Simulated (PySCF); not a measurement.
Electrostatic solvation of a mixed set.

Computed with PySCF at wB97X-D/def2-SVPD, non-relativistic, each on one gas-phase PBE0-D3(BJ)/def2-SVP geometry that isn't relaxed in the solvent. The solvent is an IEF-PCM continuum (Bondi radii, 1.10 Å for H, scaled by 1.2). Specific hydrogen bonds and non-electrostatic terms are outside this model.

Task: Order them by E(solvent) − E(gas) in chloroform (ε = 4.711), most negative first (kcal/mol).
A. `[CH3:1][S:2][c:3]1[cH:4][cH:5][cH:6][n:7]1[CH3:8]` with C1–S2–C3–C4 1°
B. `[CH3:1][C@@H:2]1[CH2:3][CH2:4][C@H:5]([C:6]#[N:7])[S:8]1` with C1–C2–C3–C4 -157°, C2–C3–C4–C5 50°, C3–C4–C5–C6 79°, C4–C5–S8–C2 19°
C. `[CH3:1][CH2:2][CH2:3][c:4]1[cH:5][n:6][cH:7][s:8]1` with C1–C2–C3–C4 -60°, C2–C3–C4–C5 118°
D. `[CH3:1][C@@H:2]([SH:3])[C@@H:4]1[CH2:5][C@H:6]1[C:7]#[N:8]` with C1–C2–S3–H 61°, C1–C2–C4–C5 154°
E. `[CH:1]#[C:2][CH2:3][N:4]([CH3:5])[C:6]([CH3:7])=[S:8]` with C2–C3–N4–C5 58°, C3–N4–C6–C7 179°
F. `[CH3:1][CH:2]([CH3:3])[c:4]1[cH:5][s:6][cH:7][n:8]1` with C1–C2–C4–C5 -118°

Result: D (-7.0), E (-6.6), B (-6.0), A (-4.0), C (-3.5), F (-2.9).

```tsv
SMILES	charge	ΔE (kcal/mol)	polarisation term (kcal/mol)	HOMO shift (eV)	dipole gas (D)	dipole solvent (D)	atoms	lowest singlet, gas (eV)	lowest singlet, solvent (eV)
C[C@@H](S)[C@@H]1C[C@H]1C#N	0	-7.0	-8.2	+0.15	3.08	3.63	17	5.63	5.75
C#CCN(C)C(C)=S	0	-6.6	-8.0	-0.24	4.83	6.44	17	3.49	3.67
C[C@@H]1CC[C@H](C#N)S1	0	-6.0	-7.0	+0.05	4.58	5.67	17	5.13	5.15
CSc1cccn1C	0	-4.0	-4.4	-0.11	0.73	0.89	17	5.04	5.15
CCCc1cncs1	0	-3.5	-3.9	+0.01	2.18	2.79	17	5.49	5.50
CC(C)c1cscn1	0	-2.9	-3.3	+0.02	1.20	1.67	17	5.53	5.53
```

Over the 6 neutral species the correlation coefficient of ΔE with the squared gas-phase dipole is -0.77. The polarisation term is half the interaction of the solute with the induced surface charges. Singlets are vertical TDDFT energies (frozen core, non-equilibrium response), the lowest in each medium.

The pairwise dispersion term of wB97X-D wasn't added to the energies; at a given geometry it leaves orbitals and properties as they are.

Timing: 12 timed runs behind this (TDDFT wB97X-D/def2-SVPD; inputs of 17 atoms) needed 51 s to 2.9 min of wall time each (median 1.9 min), on one thread of Arm Neoverse V1 (where recorded). Some hosts were shared, so the times are rough.
